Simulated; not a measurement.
Potential energy curve for ClLi, triplet (an excited spin state: the ground state is a singlet).

UCCSDT(Q) = CCSDT(Q) on UHF/cc-pVDZ, frozen core; ROCCSDT = CCSDT on ROHF/cc-pVDZ, frozen core; ROCCSD = CCSD on ROHF/cc-pVDZ, frozen core run with an electronic-structure code.

Total energies in hartree (comparable only within one method and basis):

| R / Å | UCCSDT(Q) | ROCCSDT | ROCCSD |
|---|---|---|---|
| 1.64 | -466.92427 | -466.92407 | -466.92192 |
| 1.78 | -466.96998 | -466.96979 | -466.96771 |
| 1.90 | -466.99375 | -466.99356 | -466.99150 |
| 2.01 | -467.00772 | -467.00754 | -467.00550 |
| 2.10 | -467.01545 | -467.01526 | -467.01323 |
| 2.17 | -467.01980 | -467.01962 | -467.01760 |
| 2.27 | -467.02421 | -467.02403 | -467.02202 |
| 2.34 | -467.02635 | -467.02617 | -467.02417 |
| 2.41 | -467.02792 | -467.02773 | -467.02576 |
| 2.47 | -467.02891 | -467.02873 | -467.02677 |
| 2.62 | -467.03043 | -467.03025 | -467.02833 |
| 2.72 | -467.03096 | -467.03078 | -467.02889 |
| 2.90 | -467.03140 | -467.03123 | -467.02941 |
| 3.11 | -467.03158 | -467.03141 | -467.02967 |
| 3.33 | -467.03167 | -467.03150 | -467.02983 |
| 3.71 | -467.03180 | -467.03164 | -467.03006 |
| 4.03 | -467.03190 | -467.03174 | -467.03022 |
| 4.57 | -467.03199 | -467.03183 | -467.03035 |
| 5.11 | -467.03198 | -467.03182 | -467.03036 |
| 5.72 | -467.03190 | -467.03175 | -467.03030 |
| 6.63 | -467.03178 | -467.03163 | -467.03019 |
| 7.81 | -467.03169 | -467.03153 | -467.03010 |
